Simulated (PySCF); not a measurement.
Excited states between 380 and 750 nm. Vertical TDDFT excitations of isolated species (PySCF; the level stands beside each; core orbitals frozen in the response), one conformer each, no solvent.

1. `O=Cc1c2ccc-2c1[SiH3]`
2. `O=CC1=CC/1=C/F`
3. `C[C@H]1CCNN1C`
4. `C#CCC(F)=C=O`
5. `CC#CC(F)=C=O`
6. `C#C[C@H](F)C=C=O`
7. `C(F)C(=C=O)C#C`
8. `N#C[Si@@H]1C[C@H](F)OC[C@@H]1F`
9. `C(#[N+][AlH3-])CC`

**Question.** For which of them does the calculation put a singlet between 380 and 750 nm?

**Answer.** 1, 2, 4 and 5.

1. (CAM-B3LYP/def2-SVPD on a GFN2-xTB geometry) 407 nm (f 0.000); 365 nm (f 0.072); 313 nm (f 0.000); 304 nm (f 0.040); 300 nm (f 0.001). S1 lies in the visible range (380 to 750 nm), at 407 nm, dark in the vertical dipole picture (f under 0.0005); light of that wavelength is violet, and its complementary colour is yellow-green; a Tamm–Dancoff triplet lies at 559 nm, without intensity as long as spin–orbit coupling is left out.
2. (CAM-B3LYP/def2-SVPD on a GFN2-xTB geometry) 391 nm (f 0.083); 368 nm (f 0.000); 222 nm (f 0.000); 207 nm (f 0.006); 192 nm (f 0.001). S1 lies in the visible range (380 to 750 nm), at 391 nm, f = 0.083; light of that wavelength is violet, and its complementary colour is yellow-green; a Tamm–Dancoff triplet lies at 611 nm, without intensity as long as spin–orbit coupling is left out.
3. (CAM-B3LYP/def2-SVPD on a GFN2-xTB geometry) 202 nm (f 0.006); 188 nm (f 0.011); 182 nm (f 0.009); 173 nm (f 0.012); 169 nm (f 0.009).
4. (CAM-B3LYP/def2-SVPD on a GFN2-xTB geometry) 476 nm (f 0.001); 209 nm (f 0.002); 205 nm (f 0.026); 202 nm (f 0.007); 184 nm (f 0.002). S1 lies in the visible range (380 to 750 nm), at 476 nm, f = 0.0008; light of that wavelength is blue, and its complementary colour is yellow; a Tamm–Dancoff triplet lies at 577 nm, without intensity as long as spin–orbit coupling is left out.
5. (CAM-B3LYP/def2-SVPD on a GFN2-xTB geometry) 527 nm (f 0.000); 237 nm (f 0.007); 230 nm (f 0.000); 212 nm (f 0.000); 191 nm (f 0.000). S1 lies in the visible range (380 to 750 nm), at 527 nm, dark in the vertical dipole picture (f under 0.0005); light of that wavelength is green, and its complementary colour is purple; a Tamm–Dancoff triplet lies at 630 nm, without intensity as long as spin–orbit coupling is left out.
6. (CAM-B3LYP/def2-SVPD on a GFN2-xTB geometry) 327 nm (f 0.001); 200 nm (f 0.013); 190 nm (f 0.025); 188 nm (f 0.039); 180 nm (f 0.000).
7. (CAM-B3LYP/def2-SVPD on a GFN2-xTB geometry) 361 nm (f 0.000); 213 nm (f 0.050); 207 nm (f 0.000); 199 nm (f 0.001); 190 nm (f 0.246). No computed singlet lies in the visible range (380 to 750 nm); the lowest, at 361 nm, stands 0.17 eV above its violet end (3.26 eV); a Tamm–Dancoff triplet lies at 396 nm, without intensity as long as spin–orbit coupling is left out.
8. (B3LYP/def2-SVPD on a PBE0-D3(BJ)/def2-SVP geometry) 195 nm (f 0.011); 188 nm (f 0.007); 183 nm (f 0.023); 179 nm (f 0.029); 177 nm (f 0.005).
9. (wB97X-D/def2-SVPD on a PBE0-D3(BJ)/def2-SVP geometry) 209 nm (f 0.002); 206 nm (f 0.018); 205 nm (f 0.014); 195 nm (f 0.272); 182 nm (f 0.036).

Wall times: TDDFT wB97X-D/def2-SVPD (13 atoms), 23 s; TDDFT CAM-B3LYP/def2-SVPD (7 runs, 10 to 19 atoms), 21 s to 2.2 min each; TDDFT B3LYP/def2-SVPD (17 atoms), 14 min. They ran on one thread of various Arm Neoverse and Intel Xeon processors (where recorded). The times give a sense of scale, and aren't a controlled comparison. Some hosts were shared with other jobs, which can slow a run.
